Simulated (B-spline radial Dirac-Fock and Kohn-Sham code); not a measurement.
**Core-level shifts of bohrium with charge state**

Model: multi-electron Dirac-Fock with separately optimised hole states, Breit and Lamb-shift corrections added in first order. Program: an atomic code on a B-spline grid. Each ion is free and in its tabulated ground configuration. No correlation.

Reference: Bh⁹⁴⁺, [Ne] 3s2 3p1, with K (1s) 179406.9 eV, L1 (2s) 43764.8 eV, L2 (2p1/2) 42847.2 eV, L3 (2p3/2) 34356.9 eV. Shifts from it, in eV (a dash: the subshell is empty, belongs to an open shell averaged over j, or its hole state is left out as unreliable):

```tsv
ion	configuration	K (1s)	L1 (2s)	L2 (2p1/2)	L3 (2p3/2)
Bh⁹⁵⁺	[Ne] 3s2	+349.8	+285.7	+295.1	+278.5
Bh⁹⁶⁺	[Ne] 3s1	–	–	+598.1	+563.5
Bh⁹⁷⁺	[He] 2s2 2p6	+1061.1	+846.2	+902.7	+849.9
Bh⁹⁸⁺	[He] 2s2 2p5	+1893.7	+1369.5	–	–
```

Values without a named source are computed, but for edge energies of neutral atoms, which are taken from tables.
